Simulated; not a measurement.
The structure below was handed to an optimiser as a first guess. Stibine (intended: SMILES [SbH3]), all coordinates scaled by 0.88.

```xyz
4

Sb     0.0064    -0.0096     0.6557
H     -0.7813    -0.9269    -0.2167
H     -0.4198     1.1172    -0.2085
H      1.1946    -0.1807    -0.2306
```
Charge 0, spin multiplicity 1.

Problem. What does the optimisation end at, by Hartree-Fock/def2-TZVP with def2 ECPs, restricted as run?

Solution. After 5 energy evaluations the energy has fallen by 34.3 kcal/mol and the intended bonds are there. The end point (C3v): minimum.

Final geometry:
Bonds (Å): Sb1–H2 1.696, Sb1–H3 1.696, Sb1–H4 1.696; angles (°): H2–Sb1–H3 93.7, H2–Sb1–H4 93.7, H3–Sb1–H4 93.7.

Bonds are judged by distance (1.2 times the sum of covalent radii, 1.32 for bridging hydrogen, 1.5 where pieces are held stiffly; atoms across a flat four-ring of two O, N, S or halogen bridges, and doubly bridged s-block atoms, are not joined).
